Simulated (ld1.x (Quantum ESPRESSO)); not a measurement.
Debugging a pseudopotential input (americium (Am), ld1.x (Quantum ESPRESSO) 7.5)

Command:

```bash
ld1.x < Am.in > Am.out
```

Input:

```
&input
   title='Am', zed=95., rel=1, dft='PBE', iswitch=3,
   config='[Rn] 5f6 6d1 6f-2 7s0 7p0',
   nld=4, rlderiv=3.60, eminld=-7.0, emaxld=5.0, deld=0.02
 /
 &inputp
   pseudotype=3, tm=.true., lloc=0,
   nlcc=.false.,
   file_pseudopw='Am.UPF', file_wfcaegen='ae.wfc', file_wfcncgen='nc.wfc', file_beta='beta', file_chi='chi'
 /
4
6P  2  1   6.00   0.00  2.30  2.30  0.0
6D  3  2   1.00   0.00  3.10  3.10  0.0
6F  4  3  -2.00  -0.10  3.30  3.30  0.0
6S  1  0   2.00   0.00  1.30  1.30  0.0
 &test
   configts(1)='6s2 6p6 6d1 7s0 7p0'
 /
```

This is an input that runs to its end, with one change: pseudotype changed from 2 to 3.

How does the run end?

The program runs through. The occupied levels of the test differ from the all-electron ones by at most 0.00005 Ry (unchanged input: 0.00005 Ry).

```
      Wfc   6F  rcut= 3.307  Using Troullier-Martins method

     ------------------- End of pseudopotential generation -------------------

     Computing logarithmic derivative in   3.58727
     Computing logarithmic derivative in   3.58727
     Computing the partial wave expansion
       no projector for channel:   0
     R is outside the sphere for l=    1 j= 0.00
     R is outside the sphere for l=    2 j= 0.00
     R is outside the sphere for l=    3 j= 0.00

     ---------------------- Testing the pseudopotential ----------------------

     Am
     scalar relativistic calculation

     atomic number is 95.00   valence charge is 11.00
     dft =PBE   lsd =0 sic =0 latt =0  beta=0.20 tr2=1.0E-14
     mesh =1293 r(mesh) =  99.09937 xmin = -7.00 dx = 0.01250

     n l     nl             e AE (Ry)        e PS (Ry)    De AE-PS (Ry)
     1 0     6S   1( 2.00)       -4.98030       -4.98036        0.00005
     2 1     6P   1( 6.00)       -2.86653       -2.86653        0.00000
     3 2     6D   1( 1.00)       -1.06401       -1.06401        0.00000
     2 0     7S   1( 0.00)       -1.15079       -1.16017        0.00938  !
     3 1     7P   1( 0.00)       -0.76672       -0.77243        0.00571  !

     eps = 3.3E-15  iter = 33

     Etot =  -60779.210191 Ry,  -30389.605095 Ha, -826943.282113 eV
     Etotps =   -68.226321 Ry,     -34.113160 Ha,    -928.266385 eV

     Ekin =      17.009184 Ry,       8.504592 Ha,     231.421736 eV
     Encl =    -123.522638 Ry,     -61.761319 Ha,   -1680.611111 eV
     Ehrt =      42.365860 Ry,      21.182930 Ha,     576.416886 eV
     Ecxc =      -8.004556 Ry,      -4.002278 Ha,    -108.907535 eV
     Epseu=       3.925830 Ry,       1.962915 Ha,      53.413639 eV

     ---------------------- End of pseudopotential test ----------------------
```

Time and hardware: of two timed runs behind this, the shorter took 2.1 s of wall time and the longer 5.1 s, on one thread (processor not recorded).
